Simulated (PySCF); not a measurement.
Here is a job for PySCF.
```python
from pyscf import gto, scf, dft

mol = gto.M(
    atom='''
B    -0.00000000   -0.00000000   -1.29965053
Cl    0.00000000    0.00000000    0.38225016
''',
    basis='6-311g**',
    spin=2,
    verbose=4,
)

mf = dft.UKS(mol)
mf.xc = 'm062x'
mf.kernel()
```

Question: Predict the HOMO energy from M062X/6-311G** (PySCF).

Answer: -5.84 eV

Question: What is the computed dipole moment (M062X/6-311G**)?

Answer: 0.11 D

Question: What is the computed Mulliken (on the basis functions themselves) charges in atom order (M062X/6-311G**)?

Answer: B1 0.01, Cl2 -0.01

These values belong to the triplet set by `spin=2`, which is an excited state: the ground state of BCl is a closed-shell singlet.
